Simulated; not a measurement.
Results of a calculation; reference values are marked as such.
Species: Md XXXIII. Configuration: [Xe] 4f14 5d1.

Level of theory: non-relativistic Kohn-Sham, LB94 model potential, spin-polarised, spherical densities, point nucleus; open shells are filled with parallel spins first (spin-orbit coupling, left out, can overturn this in heavy ions); relativity is left out, which matters for an element this heavy (a radial shooting solver on a logarithmic mesh with Libxc functionals).

Energy parts (hartree):
part                   energy
kinetic            31626.1149
electron-nucleus  -72482.9700
Hartree             9736.3759
(The LB94 potential has no energy functional, so no total or exchange-correlation energy is given.)

Orbitals (lengths in bohr, moments of r in powers of bohr; <r^-3> diverges for s and p1/2; r(90%) holds 90 % of the orbital's charge):
orbital  occ.  eigenvalue (hartree)  <1/r>  r(90%)  <r^-3>
1s up       1             -4526.876  100.5  0.0266       -
1s down     1             -4526.877  100.5  0.0266       -
2s up       1             -830.3803  23.93  0.0953       -
2s down     1             -830.3719  23.93  0.0953       -
2p up       3             -807.4039  24.00  0.0845   37820
2p down     3             -807.3993  24.00  0.0845   37820
3s up       1             -241.9723  9.519   0.223       -
3s down     1             -241.9696  9.519   0.223       -
3p up       3             -230.4387  9.495   0.216    8765
3p down     3             -230.4342  9.495   0.216    8765
3d up       5             -208.8551  9.459   0.193    1614
3d down     5             -208.8453  9.459   0.193    1614
4s up       1             -88.87002  4.417   0.454       -
4s down     1             -88.86702  4.416   0.455       -
4p up       3             -83.32929  4.354   0.456    2402
4p down     3             -83.32552  4.353   0.456    2401
4d up       5             -72.96207  4.231   0.454   415.0
4d down     5             -72.95711  4.230   0.454   414.8
4f up       7             -58.52944  4.049   0.438   114.5
4f down     7             -58.52512  4.048   0.438   114.5
5s up       1             -43.23145  2.313   0.832       -
5s down     1             -43.21273  2.316   0.831       -
5p up       3             -40.76204  2.256   0.850   789.7
5p down     3             -40.74162  2.259   0.849   792.5
5d up       1             -36.26908  2.142   0.885   130.5
5d down     0             -36.24651  2.146   0.885   131.0

The highest occupied level is 5d up at -986.93 eV. The electron density at the nucleus is 7.464e+05 e/bohr^3. Summed over all electrons, <r^2> = 7.490 bohr^2, which gives a Langevin (diamagnetic) susceptibility term of -5.93 x 10^-6 cm^3/mol. For comparison, the ionisation energy in NIST's Atomic Spectra Database is 994 eV (theoretical). In exact Kohn-Sham theory the highest level is minus the ionisation energy, but local and semilocal functionals leave it too shallow, through self-interaction and a potential that decays too fast; potentials with the right tail come closer. Spin moment in Bohr magnetons: 1.

The run behind this needed 0.22 s of wall time on one thread (processor not recorded).
